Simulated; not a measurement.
Reactions of CH7AlN2, SMILES `[CH3][Al]([NH2])[NH2]`.

Program: an electronic-structure code. Geometries: PBE0-D4/def2-TZVP. ΔE: electronic, gas phase. CCSD(T)/CBS is the MP2 limit (def2-TZVPP, def2-QZVPP) plus CCSD(T) − MP2 in def2-TZVPP, frozen cores. This one scheme is used for every species. def2 core potentials past Kr. For Ge, Sn outer-core shells are correlated without core-valence functions, which leaves a few kJ/mol of doubt a bond. Scalar relativity is left out up to krypton. One conformer a species, not always the lowest.

Question: Order these by ΔE at CCSD(T)/CBS, lowest first. (An estimate is asked.)
A. `[CH3][Al]([NH2])[NH2]` + `C[O][Sn]([OH])([F])[F]` → `C[O][Sn]([F])([F])[O]C` + `[NH2][AlH][NH2]`
B. `[CH3][Al]([NH2])[NH2]` + HCl → `[NH2][Al]([NH2])[Cl]` + CH₄
C. `[CH3][Al]([NH2])[NH2]` + CH₄ → `[CH3][Al]([CH3])[NH2]` + NH₃
D. `[CH3][Al]([NH2])[NH2]` + `Cl[SiH2][NH][GeH2][Cl]` → `C[N]([SiH2]Cl)[GeH2][Cl]` + `[NH2][AlH][NH2]`

Answer: B (-41.4 kcal/mol), D (+19.2 kcal/mol), C (+22.1 kcal/mol), A (+24.9 kcal/mol).

Largest T1 diagnostic: 0.015, for `C[O][Sn]([OH])([F])[F]`.

Wall-clock times of runs on species here: PBE0-D4/def2-TZVP vibrational analysis (9 runs), 1.5 s to 2.5 min each. They ran on 2 to 4 threads of various AMD EPYC, Arm Neoverse and Intel Xeon processors (where recorded), plus one NVIDIA H100 GPU for 2 of the runs. Some shared hosts and GPUs; development build.
